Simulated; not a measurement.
Input (B3LYP-D3(BJ)/def2-TZVP):

Input:
```yaml
crystal:
  periodic: [false, false, false]
  atoms:
    - {symbol: C, position_ang: [1.10791878, -0.27317051, 0.22351052]}
    - {symbol: N, position_ang: [0.08480862, 0.52324407, 0.36693348]}
    - {symbol: C, position_ang: [-1.09393288, 0.34479394, -0.16195764]}
    - {symbol: H, position_ang: [2.03985406, -0.01245659, 0.71814955]}
    - {symbol: H, position_ang: [1.10976385, -1.20694548, -0.36675428]}
    - {symbol: H, position_ang: [-1.38188316, -0.50765210, -0.80305411]}
    - {symbol: H, position_ang: [-1.86639425, 1.08375797, 0.03417362]}
basis:
  gaussian:
    orbitals: def2-TZVP
hamiltonian:
  xc: b3lyp
  dispersion: d3bj
total_charge: -1
relax: {f_tol: 0.002, max_steps: 150}
```

Output:

```
Functional definition: B3LYP
integrals: 0.03 GiB planned
691 factors; their error is unknown
mean field: 0.32 GiB planned
mean field evaluation 1: about -3626.3871 eV, gradient 3.2e1 eV
mean field evaluation 2: about -3625.0899 eV, gradient 3.9e1 eV
mean field evaluation 4: about -3629.0217 eV, gradient 2.5e0 eV
mean field evaluation 8: about -3629.0304 eV, gradient 4.3e-2 eV
mean field -3629.03039548 eV, -133.3644071886 hartree, gradient 3.3e-5 eV, S^2 0.000000; 0 other end points of the search recorded, 0 dependent functions left out
the calculation of the forces begins
reference -3629.03061563 eV, -133.3644152792 hartree; 12, 12 occupied and 105, 105 virtual orbitals, 691 factors
relax step   1: F+E_penalty+E_count = -3629.18939171 eV  Δ(F+E_penalty+E_count) = +0.000e0 eV  max|allowed force component| = 1.083e0 eV/Å  Δτ_max = 0.0000 Å  (26 SCF iters, accepted)
these checks for a lower state are left out or cut short: starts, cluster_reference, orbital_swaps, neighbouring_geometries, increment
integrals: 0.03 GiB planned
691 factors; their error is unknown
mean field: 0.32 GiB planned
mean field evaluation 16: about -3629.0538 eV, gradient 1.6e0 eV
mean field -3629.05404685 eV, -133.3652763607 hartree, gradient 8.5e-6 eV, S^2 0.000000; 0 other end points of the search recorded, 0 dependent functions left out
the calculation of the forces begins
reference -3629.05426789 eV, -133.3652844835 hartree; 12, 12 occupied and 105, 105 virtual orbitals, 691 factors
relax step   2: F+E_penalty+E_count = -3629.21254202 eV  Δ(F+E_penalty+E_count) = -2.315e-2 eV  max|allowed force component| = 3.298e-1 eV/Å  Δτ_max = 0.0181 Å  (32 SCF iters, accepted)
these checks for a lower state are left out or cut short: starts, cluster_reference, orbital_swaps, neighbouring_geometries, increment
integrals: 0.03 GiB planned
691 factors; their error is unknown
mean field: 0.32 GiB planned
mean field -3629.05701330 eV, -133.3653853755 hartree, gradient 8.8e-6 eV, S^2 0.000000; 0 other end points of the search recorded, 0 dependent functions left out
the calculation of the forces begins
reference -3629.05723468 eV, -133.3653935111 hartree; 12, 12 occupied and 105, 105 virtual orbitals, 691 factors
relax step   3: F+E_penalty+E_count = -3629.21547126 eV  Δ(F+E_penalty+E_count) = -2.929e-3 eV  max|allowed force component| = 2.148e-2 eV/Å  Δτ_max = 0.0089 Å  (32 SCF iters, accepted)
these checks for a lower state are left out or cut short: starts, cluster_reference, orbital_swaps, neighbouring_geometries, increment
integrals: 0.03 GiB planned
691 factors; their error is unknown
mean field: 0.32 GiB planned
mean field evaluation 32: about -3629.0569 eV, gradient 3.5e-1 eV
mean field -3629.05703780 eV, -133.3653862760 hartree, gradient 9.3e-6 eV, S^2 0.000000; 0 other end points of the search recorded, 0 dependent functions left out
the calculation of the forces begins
reference -3629.05725923 eV, -133.3653944133 hartree; 12, 12 occupied and 105, 105 virtual orbitals, 691 factors
relax step   4: F+E_penalty+E_count = -3629.21556345 eV  Δ(F+E_penalty+E_count) = -9.219e-5 eV  max|allowed force component| = 4.533e-3 eV/Å  Δτ_max = 0.0042 Å  (32 SCF iters, accepted)
these checks for a lower state are left out or cut short: starts, cluster_reference, orbital_swaps, neighbouring_geometries, increment
integrals: 0.03 GiB planned
691 factors; their error is unknown
mean field: 0.32 GiB planned
mean field -3629.05701706 eV, -133.3653855138 hartree, gradient 9.0e-6 eV, S^2 0.000000; 0 other end points of the search recorded, 0 dependent functions left out
the calculation of the forces begins
reference -3629.05723851 eV, -133.3653936520 hartree; 12, 12 occupied and 105, 105 virtual orbitals, 691 factors
relax step   5: F+E_penalty+E_count = -3629.21557040 eV  Δ(F+E_penalty+E_count) = -6.956e-6 eV  max|allowed force component| = 4.561e-3 eV/Å  Δτ_max = 0.0016 Å  (32 SCF iters, accepted)
these checks for a lower state are left out or cut short: starts, cluster_reference, orbital_swaps, neighbouring_geometries, increment
integrals: 0.03 GiB planned
691 factors; their error is unknown
mean field: 0.32 GiB planned
mean field -3629.05701141 eV, -133.3653853060 hartree, gradient 8.6e-6 eV, S^2 0.000000; 0 other end points of the search recorded, 0 dependent functions left out
the calculation of the forces begins
reference -3629.05723287 eV, -133.3653934445 hartree; 12, 12 occupied and 105, 105 virtual orbitals, 691 factors
relax step   6: F+E_penalty+E_count = -3629.21557113 eV  Δ(F+E_penalty+E_count) = -7.296e-7 eV  max|allowed force component| = 2.028e-3 eV/Å  Δτ_max = 0.0006 Å  (32 SCF iters, accepted)
these checks for a lower state are left out or cut short: starts, cluster_reference, orbital_swaps, neighbouring_geometries, increment
integrals: 0.03 GiB planned
691 factors; their error is unknown
mean field: 0.32 GiB planned
mean field -3629.05701393 eV, -133.3653853987 hartree, gradient 8.5e-6 eV, S^2 0.000000; 0 other end points of the search recorded, 0 dependent functions left out
the calculation of the forces begins
reference -3629.05723539 eV, -133.3653935372 hartree; 12, 12 occupied and 105, 105 virtual orbitals, 691 factors
relax step   7: F+E_penalty+E_count = -3629.21557140 eV  Δ(F+E_penalty+E_count) = -2.668e-7 eV  max|allowed force component| = 5.031e-4 eV/Å  Δτ_max = 0.0002 Å  (32 SCF iters, accepted)
integrals: 0.03 GiB planned
691 factors; their error is unknown
mean field: 0.32 GiB planned
mean field evaluation 64: about -3629.0570 eV, gradient 8.5e-6 eV
mean field -3629.05701393 eV, -133.3653853987 hartree, gradient 8.5e-6 eV, S^2 0.000000; 1 other end points of the search recorded, 0 dependent functions left out
the calculation of the forces begins
reference -3629.05723539 eV, -133.3653935372 hartree; 12, 12 occupied and 105, 105 virtual orbitals, 691 factors
Total energy: -3629.21579286 eV, -133.3712204168 hartree
Atom 0 at     1.126336    -0.276135     0.228471 Å, force     0.000103    -0.000423    -0.000180 eV/Å
Atom 1 at     0.084091     0.518910     0.364275 Å, force     0.000093     0.000503     0.000235 eV/Å
Atom 2 at    -1.111948     0.352049    -0.163420 Å, force    -0.000227    -0.000324    -0.000235 eV/Å
Atom 3 at     2.061199    -0.020832     0.720002 Å, force     0.000046     0.000010     0.000055 eV/Å
Atom 4 at     1.096921    -1.200937    -0.367612 Å, force     0.000065     0.000089     0.000049 eV/Å
Atom 5 at    -1.368088    -0.509113    -0.799212 Å, force    -0.000032     0.000102     0.000049 eV/Å
Atom 6 at    -1.888377     1.087629     0.028497 Å, force    -0.000048     0.000043     0.000027 eV/Å
Dipole moment:    -0.013485    -0.084349    -0.058185 e Å
```
